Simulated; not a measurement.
Q: These are the eigenvalues of the occupied orbitals of an atom or ion with whole-number occupations (Ry). Method: scalar-relativistic Kohn-Sham, SCAN, spin-unpolarised, spherical densities, finite nucleus; meta-GGA in the generalised Kohn-Sham scheme; Fermi nuclear charge, rms radius of each element as measured or else 0.836 A^(1/3) + 0.57 fm; computed with a radial shooting solver on a logarithmic mesh with Libxc functionals.

1s: -11032.47
2s: -2153.348
2p: -1713.972
3s: -562.8696
3p: -443.3413
3d: -355.6016
4s: -152.9116
4p: -113.9580
4d: -80.35680
4f: -46.91511
5s: -36.19228
5p: -23.68253
5d: -12.04537
6s: -5.76427
6p: -3.01608
5f: -1.54846

Which element is it, and in what charge state? The configuration may be excited.

A: Z = 102, nobelium, charge +2: No2+ in [Rn] 5f14. The list shows which subshells hold electrons but not how many an open one holds; the 1s level, -5516.2 hartree, gives Z - s = 105.0 by -(Z - s)^2/2, which with screening and relativity narrows Z to a few neighbours, and the depths of the outer levels then fix element, charge and occupations together.

The calculation behind this took 0.23 s of wall time on one thread (processor not recorded).
